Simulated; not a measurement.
Compare A (`C[Si](O)(Cl)Cl`) with its isomer B (`CO[SiH](Cl)Cl`).

Calculated with an electronic-structure code (gas phase, PBE0-D4/def2-TZVP geometries, no zero-point term in ΔE). CCSD(T)/CBS adds triple-zeta CCSD(T) − MP2 to the extrapolated MP2 energy (def2 sets, frozen cores). DFT in def2-TZVPP. B3LYP here is the variant with VWN-RPA as its local correlation; programs differ in this. One conformer a species, not always the lowest.

**Question.** Which is lower in electronic energy at CCSD(T)/CBS, and by how much? (An estimate is asked.)

**Answer.** The calculation gave: A, by 26.4 kcal/mol.

**Question.** Give E(B) − E(A) in kcal/mol with MP2/def2-TZVPP, LDA (SPW92), CCSD(T)/def2-TZVPP, B3LYP, ωB97M-V, BLYP-D4, PBE-D4. (An estimate is asked.)

**Answer.** The program gave: MP2/def2-TZVPP 27.3, LDA (SPW92) 26.6, CCSD(T)/def2-TZVPP 25.7, B3LYP 24.3, ωB97M-V 26.4, BLYP-D4 24.2, PBE-D4 26.0. None reverses the order clearly.

**Question.** Does the order hold for the free energy at 298.15 K (harmonic terms from PBE0-D4)? (Estimate.)

**Answer.** The calculation gave: Yes: G(B) − G(A) = +26.1 kcal/mol, for one conformer each.

Largest T1 diagnostic: 0.010.

From BLYP to BHLYP (50 % exact exchange), in def2-TZVPP and without D4, E(B) − E(A) moves by +0.8 kcal/mol. At CCSD(T), def2-SVP lies −4.9 kcal/mol from the extrapolated value and def2-TZVPP −0.7 kcal/mol.

Wall times of runs on species here (9 atoms): BLYP-D4/def2-TZVPP single point (2 runs), 2 to 2.2 s each; CCSD(T)/def2-SVP single point (2 runs), 3.5 to 4.1 s each; wB97M-V/def2-TZVPP single point (2 runs), 12 to 14 s each; CCSD(T)/def2-TZVPP single point (2 runs), 2.1 to 2.5 min each. They ran on 4 threads of Arm Neoverse V1. The hosts were shared, so the times are rough. The program was a development build.
